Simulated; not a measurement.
Reactions of FH$_{6}$NSi$_{2}$Zn (`[F][Zn][N]([SiH3])[SiH3]`).

Program: an electronic-structure code. Geometries: PBE0-D4/def2-TZVP. ΔE: electronic, gas phase. CCSD(T)/CBS adds triple-zeta CCSD(T) − MP2 to the extrapolated MP2 energy (def2 sets, frozen cores). This one scheme is used for every species, atoms too. For atomizations the MP2-based limit and the directly extrapolated one differ by several kJ/mol either way, and by 10 to 25 for some Ge, Se and Sn compounds, so smaller differences from it don't rank the levels. DFT in def2-TZVPP. No spin–orbit coupling; open shells (•) take unrestricted orbitals. Spin–orbit coupling would lower the free atoms: a little for F, Si. Scalar relativity is left out up to krypton. One conformer a species, not always the lowest.

| reaction | CCSD/CBS(def2) (kcal/mol) | B97M-V (kcal/mol) | revPBE-D4 (kcal/mol) | B2PLYP (kcal/mol) |
| --- | --- | --- | --- | --- |
| `[F][Zn][N]([SiH3])[SiH3]` + H₂O → `[OH][Zn][N]([SiH3])[SiH3]` + H–F | 8.1 | 8.4 | 7.0 | 7.5 |
| `[F][Zn][N]([SiH3])[SiH3]` + NH₃ → `[NH2][Zn][N]([SiH3])[SiH3]` + H–F | 13.2 | 14.9 | 11.8 | 13.2 |
| `[F][Zn][N]([SiH3])[SiH3]` + H₂ → `[SiH3][N]([SiH3])[ZnH]` + H–F | 10.3 | 8.5 | 8.8 | 10.2 |
| `[F][Zn][N]([SiH3])[SiH3]` + CH₃OH → `C[O][Zn][F]` + `[SiH3]N[SiH3]` | 3.1 | 1.7 | 2.8 | 1.9 |
| `[F][Zn][N]([SiH3])[SiH3]` + CH₃SH → `C[S][Zn][F]` + `[SiH3]N[SiH3]` | -11.4 | -11.9 | -12.1 | -11.3 |
| `[F][Zn][N]([SiH3])[SiH3]` + `[SiH3]N[SiH3]` → `[SiH3][N]([SiH3])[Zn][N]([SiH3])[SiH3]` + H–F | 6.7 | 8.7 | 5.4 | 8.3 |
| `[F][Zn][N]([SiH3])[SiH3]` + HCl → `[SiH3][N]([SiH3])[Zn][Cl]` + H–F | -16.0 | -13.6 | -14.1 | -14.1 |
| `[F][Zn][N]([SiH3])[SiH3]` + BH₃ → `[BH2][Zn][F]` + `[SiH3]N[SiH3]` | 8.2 | 4.8 | 3.8 | 6.6 |
| `[F][Zn][N]([SiH3])[SiH3]` + H₂ → `[F][ZnH]` + `[SiH3]N[SiH3]` | 1.1 | -2.9 | 0.1 | -0.7 |
| `[F][Zn][N]([SiH3])[SiH3]` → F• + 6 H• + N• + 2 Si• + Zn (atom) | 780.1 | 784.0 | 764.7 | 774.4 |

Problem. Give the CCSD(T)/CBS values in the same order. (Estimate.)

Solution. Computed: 7.4, 12.4, 10.5, 3.6, -10.9, 5.3, -16.0, 8.5, 2.4, 790.1 kcal/mol.

Largest T1 diagnostic: 0.018, for `[F][ZnH]`.

Wall times of runs on species here (2 to 19 atoms): CCSD(T)/def2-TZVPP single point (9 runs), 0.1 to 13 s each on 2 to 4 threads, plus one NVIDIA H100 GPU for one of the runs; PBE0-D4/def2-TZVPP single point (19 runs), 0.05 to 9.6 s each on 2 to 4 threads, plus one NVIDIA H100 GPU for one of the runs; B97M-V/def2-TZVPP single point (19 runs), 0.15 to 49 s each on 2 to 4 threads, plus one NVIDIA H100 GPU for one of the runs; PBE0-D4/def2-TZVP vibrational analysis (17 runs), 0.15 s to 5.3 min each on 2 to 4 threads. They ran on various AMD EPYC, Arm Neoverse and Intel Xeon processors (where recorded). Some hosts and some GPUs were shared, and the program was a development build.
